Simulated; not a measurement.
`CC(Cl)BN`. The species carries charge 0 and has multiplicity 1.

Cartesian coordinates in Å:
```
C 1.6784 0.2014 0.2435
C 0.2159 0.5815 0.2383
Cl -0.0030 2.1645 -0.6183
B -0.7311 -0.4005 -0.5613
N -1.9296 -0.8381 -0.0191
H 2.2910 0.9662 0.7256
H 1.8089 -0.7377 0.7909
H 2.0450 0.0535 -0.7739
H -0.1314 0.7731 1.2568
H -0.4103 -0.7766 -1.6523
H -2.5684 -1.4348 -0.5158
H -2.2655 -0.5526 0.8858
```

Problem. What are the harmonic wavenumbers in cm⁻¹ at PBE0-D4/def2-TZVP (finite differences of forces, unscaled)? (Estimate.)

Solution. The program gave: 70, 223, 239, 273, 288, 428, 592, 623, 688, 820, 916, 923, 1003, 1081, 1109, 1167, 1204, 1299, 1400, 1433, 1477, 1488, 1645, 2615, 3043, 3076, 3115, 3138, 3613, 3710.

Problem. Is this a minimum?

Solution. Yes, all 30 modes are real.

Problem. Give the ideal-gas thermochemistry at 298.15 K and 1 bar (rigid rotor, harmonic oscillator; point group C1, symmetry number 1).

Solution. Zero-point energy 255.4 kJ/mol; H(298) − E = 275.2 kJ/mol; entropy 335.6 J/(mol·K), of which translation 165.2, rotation 112.4, vibration 58.0; G(298) − E = 175.1 kJ/mol. Modes under 100 cm⁻¹ are hindered rotations or soft bends, so the harmonic entropy is rough.

Problem. And at 400, 500, 600, 800 and 1000 K?

Solution. 
| T (K) | H − E (kJ/mol) | S (J/mol/K) | G − E (kJ/mol) |
| --- | --- | --- | --- |
| 400 | 287.0 | 369.4 | 139.2 |
| 500 | 300.8 | 400.2 | 100.7 |
| 600 | 316.4 | 428.7 | 59.2 |
| 800 | 352.1 | 479.8 | -31.7 |
| 1000 | 392.2 | 524.5 | -132.3 |

Wall-clock times of runs on this molecule (12 atoms): PBE0-D4/def2-TZVP relaxation, 22 s; PBE0-D4/def2-TZVP vibrational analysis, 2.8 min. They ran on 4 threads of Arm Neoverse V1 (where recorded). Some hosts were shared with other jobs. The program was a development build.
